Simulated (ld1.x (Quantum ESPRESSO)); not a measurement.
## Pseudopotential generation for Ir: ultrasoft, PBE, scalar-relativistic.

iridium, ultrasoft, made with ld1.x (Quantum ESPRESSO) 7.5 (PBE, scalar-relativistic). Core [Kr] 4d10 4f14, reference 5s2 5p6 5d7 6s1 6p0 (charge +1). Waves: 5s (bound): rcut 1.30, rcutus 1.35 bohr; 6s (bound): rcut 1.30, rcutus 1.35 bohr; 5p (bound): rcut 1.50, rcutus 1.95 bohr; 6p (bound, empty): rcut 1.50, rcutus 1.95 bohr; 5d (bound): rcut 2.15, rcutus 2.60 bohr; 5d channel at -0.35 Ry: rcut 2.15, rcutus 2.60 bohr. Local part: all-electron potential smoothed inside 1.55 bohr (lloc = -1). Core correction: Bessel-smoothed model core inside 1.05 bohr. Augmentation charge: PSQ, inside the norm-conserving radii.

Q: Does this generation succeed?

A: No. ld1.x (Quantum ESPRESSO) 7.5 stopped with "chargeps: negative rho": the spherical valence density built from the smooth waves and the augmentation charge turned negative at some radius.

The run behind this lasted 0.17 s of wall time on one thread (processor not recorded).
